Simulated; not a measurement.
Values are calculated unless marked as measured or tabulated.
How relativity changes the ionisation of the mendelevium ion Md+ ([Rn] 5f13 7s1) to Md2+ ([Rn] 5f13). Spin-unpolarised spherical Kohn-Sham, LDA (Slater exchange, Perdew-Wang correlation), point nucleus unless stated (finite: rms radius 5.8921 fm), a radial shooting solver on a logarithmic mesh with Libxc functionals. A level marked "c x" has the speed of light scaled by that factor and shares open shells by 2j + 1; other Dirac levels either fill j = l - 1/2 first or share by 2j + 1.

level,E(Md+) (hartree),E(Md2+) (hartree),IE (eV),HOMO,<r> HOMO (bohr)
non-rel.,-32024.5249,-32024.1355,10.596,7s,4.088
scalar-rel.,-35636.5505,-35636.0711,13.046,7s,3.406
"scalar-rel., finite nucleus",-35591.1603,-35590.6822,13.011,7s,3.413
"Dirac, 2j+1 shares",-35840.2918,-35839.8114,13.071,7s1/2,3.408
"Dirac, low j first",-35840.3256,-35839.8454,13.067,7s1/2,3.409
"Dirac, 2j+1 shares, finite nucleus",-35793.6075,-35793.1285,13.036,7s1/2,3.416
"Dirac, c x 1.5",-33409.7940,-33409.3761,11.371,7s1/2,3.834
"Dirac, c x 10",-32052.1941,-32051.8041,10.610,7s1/2,4.083
"Dirac, c x 100",-32024.8009,-32024.4115,10.596,7s1/2,4.088

NIST Atomic Spectra Database: 12.4 eV (semi-empirical). The relativistic part of the total energy of Md+ is -3769 hartree (Dirac, 2j+1 shares, finite nucleus), 12 % of the non-relativistic value. Spin polarisation and multiplet splitting of open shells are left out at every level.

Beside tabulated values, note that relativity, absent from the non-relativistic runs, is large for the heavy elements, and spin-unpolarised runs miss the spin-polarisation part of the exchange energy of open shells, and scalar-relativistic runs lack spin-orbit coupling.

Timing: 18 timed runs behind this took 0.11 to 0.22 s of wall time each (median 0.17 s), on one thread (processor not recorded).
